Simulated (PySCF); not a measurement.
Here is a job for PySCF.
```python
from pyscf import gto, scf, dft

mol = gto.Mole()
mol.atom = '''
    Si   -0.000000   -0.000000   -1.529068
    Br    0.000000    0.000000    0.611627
'''
mol.basis = 'aug-cc-pvdz'
mol.charge = 1
mol.spin = 0
mol.verbose = 3
mol.build()

mf = dft.RKS(mol)
mf.xc = 'r2scan'
mf.kernel()
```

**Question.** Predict the Mulliken (on the basis functions themselves) charges in atom order from R2SCAN/aug-cc-pVDZ run with PySCF.

**Answer.** Si1 0.87, Br2 0.13

**Question.** What HOMO-LUMO gap does R2SCAN/aug-cc-pVDZ give?

**Answer.** 4.48 eV

**Question.** Estimate the number of basis functions that R2SCAN/aug-cc-pVDZ returns for this input.

**Answer.** 63

**Question.** What is the computed HOMO energy (R2SCAN/aug-cc-pVDZ)?

**Answer.** -14.76 eV

**Question.** Estimate the nuclear repulsion energy that R2SCAN/aug-cc-pVDZ returns for this input.

**Answer.** 121.1274 Eh
